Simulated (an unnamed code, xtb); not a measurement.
One start, two levels: C2H9FSi2 (intended: SMILES C[SiH2][C@@H](F)[SiH3]), positions of C1 and F4 exchanged.

```xyz
14

C     -1.8700     0.2591     0.3369
Si     0.5619     0.0612    -0.7427
C     -0.5709     0.0186     0.7412
F      0.4811     1.7467    -1.5403
Si    -0.4740    -1.6591     1.5543
H      1.1581     1.7721    -2.4186
H      0.7961     2.5174    -0.8074
H     -0.5587     1.9509    -1.8684
H      0.1406    -0.9596    -1.7137
H      1.9426    -0.2081    -0.3143
H     -0.2590     0.7981     1.4660
H      0.9075    -1.9154     1.9885
H     -1.3667    -1.6870     2.7222
H     -0.8885    -2.6950     0.5963
```
Charge 0, spin multiplicity 1.

With GFN2-xTB in xtb 6.7.1 the first stationary point (minimum of the loosely bound pieces) lies 573.6 kcal/mol below the start; it ends as a complex of C2H7FSi2 + H2 (closest contact H6···H10 2.8 Å), SMILES F[SiH2]/C=C\[SiH3].[H][H]; point group C1.

What does PBE0/def2-TZVP, restricted in the unnamed code give from the same start?

A different structure: the first stationary point (not proven a minimum (small imaginary modes left: 12i cm⁻¹)) lies 403.5 kcal/mol below the start; it ends as a complex of C2H8Si2 + FH (closest contact H6···H9 1.8 Å), SMILES F.[SiH3]/C=C\[SiH3]; point group C1.
Distances (Å): C1–Si2 1.861, C1–C3 1.338, C1–H8 1.091, Si2–H7 1.485, Si2–H9 1.500, Si2–H10 1.484, C3–Si5 1.876, C3–H11 1.092, F4–H6 0.927, Si5–H12 1.486, Si5–H13 1.486, Si5–H14 1.488; angles (°): Si2–C1–C3 126.3, Si2–C1–H8 115.6, C3–C1–H8 118.1, C1–Si2–H7 112.0, C1–Si2–H9 108.8, C1–Si2–H10 111.9, H7–Si2–H9 106.7, H7–Si2–H10 110.2, H9–Si2–H10 106.9, C1–C3–Si5 127.9, C1–C3–H11 117.0, Si5–C3–H11 115.1, C3–Si5–H12 111.5, C3–Si5–H13 108.1 (the first ones only); closest contact between the pieces: H6···H9 1.76. Distances between the pieces and their soft modes are only loosely converged.
PBE0: Another start of this set ends 20.6 kcal/mol lower at this level (the intended structure, SMILES C[SiH2][C@@H](F)[SiH3]; C1). Bonds are judged by distance (1.2 times the sum of covalent radii, 1.32 for bridging hydrogen, 1.5 where pieces are held stiffly; atoms across a flat four-ring of two O, N, S or halogen bridges, and doubly bridged s-block atoms, are not joined).
